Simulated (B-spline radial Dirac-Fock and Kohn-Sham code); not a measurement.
The computed values come from an atomic code on a B-spline grid: relativistic Hartree-Fock (Dirac-Fock) wave functions, averaged over the configuration.

Question: This computed X-ray form factor belongs to an atom or ion in its tabulated ground configuration. Which?

| sin θ/λ (Å⁻¹) | f₀ |
| --- | --- |
| 0.05 | 16.995 |
| 0.15 | 16.959 |
| 0.4 | 16.710 |
| 0.5 | 16.550 |
| 0.6 | 16.359 |
| 0.8 | 15.887 |
| 1.1 | 14.996 |
| 3.5 | 7.443 |
| 6 | 4.725 |

Answer: Pb⁶⁵⁺, with 17 electrons in [Ne] 3s2 3p5. f₀ tends to the number of electrons as s goes to zero, which the first rows give only roughly, and the rate of fall reflects the nuclear charge, 82.

Question: This computed X-ray form factor belongs to an atom or ion in its tabulated ground configuration. Which?

```
sin θ/λ (Å⁻¹)     f₀
         0.12  1.014
         0.28  0.277
         0.34  0.178
         0.42  0.104
         0.63  0.031
          2.2  0.000
         2.71  0.000
         3.33  0.000
         6.21  0.000
```

Answer: H⁻, with 2 electrons in 1s2. f₀ tends to the number of electrons as s goes to zero, which the first rows give only roughly, and the rate of fall reflects the nuclear charge, 1.

Question: This computed X-ray form factor belongs to an atom or ion in its tabulated ground configuration. Which?

```
sin θ/λ (Å⁻¹)     f₀
         0.25  2.825
         0.35  2.680
          0.4  2.599
          0.7  2.107
            1  1.750
          1.2  1.591
          1.8  1.256
            4  0.403
            5  0.235
```

Answer: Mg⁹⁺, with 3 electrons in [He] 2s1. f₀ tends to the number of electrons as s goes to zero, which the first rows give only roughly, and the rate of fall reflects the nuclear charge, 12.

Question: This computed X-ray form factor belongs to an atom or ion in its tabulated ground configuration. Which?

| sin θ/λ (Å⁻¹) | f₀ |
| --- | --- |
| 0.05 | 44.966 |
| 0.15 | 44.694 |
| 0.25 | 44.157 |
| 0.3 | 43.794 |
| 0.4 | 42.891 |
| 0.8 | 37.448 |
| 0.9 | 35.797 |
| 1.1 | 32.394 |
| 2 | 20.002 |

Answer: Fm⁵⁵⁺, with 45 electrons in [Kr] 4d9. f₀ tends to the number of electrons as s goes to zero, which the first rows give only roughly, and the rate of fall reflects the nuclear charge, 100.
